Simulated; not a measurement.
S II, configuration [Ne] 3s2 3p2.5 4f0.5 (fractional occupations, a model configuration).

All-electron calculation, scalar-relativistic Kohn-Sham, LDA (Slater exchange, Perdew-Zunger correlation), spin-unpolarised, spherical densities, finite nucleus; Fermi nuclear charge, rms radius 3.2611 fm. Program: a radial shooting solver on a logarithmic mesh with Libxc functionals.

Energy parts (eV):
total: -10805.025
kinetic: 10838.273
electron-nucleus: -25567.019
Hartree: 4569.219
exchange-correlation: -645.498

Orbitals (lengths in bohr, moments of r in powers of bohr; <r^-3> diverges for s and p1/2; r(90%) holds 90 % of the orbital's charge):
orbital  occ.  eigenvalue (eV)    <r^-3>  r(90%)      <r>   <1/r>
1s          2        -2414.711         -   0.174  0.09715   15.62
2s          2        -227.8201         -   0.754   0.4807   3.056
2p          6        -173.5943     81.45   0.738   0.4429   2.958
3s          2         -31.9377         -    2.41    1.606  0.8603
3p        2.5         -20.9015     7.130    2.81    1.826  0.7428
4s          0          -7.2434         -    6.64    4.496  0.2989
3d          0          -6.9804    0.2619    4.64    2.811  0.4588
4f        0.5          -2.0230  0.001858    15.1    10.61  0.1055

The highest occupied level is 4f at -2.023 eV. The configuration is held as typed, so some empty levels lie below it. The density falls to 0.001 e/bohr^3 at r = 3.56 bohr. The electron density at the nucleus is 2934 e/bohr^3 (large components only). Summed over all electrons, <r^2> = 79.84 bohr^2, which gives a Langevin (diamagnetic) susceptibility term of -63.2 x 10^-6 cm^3/mol.

The run behind this took 0.07 s of wall time on one thread of Arm Neoverse V2. The host was shared with other jobs.
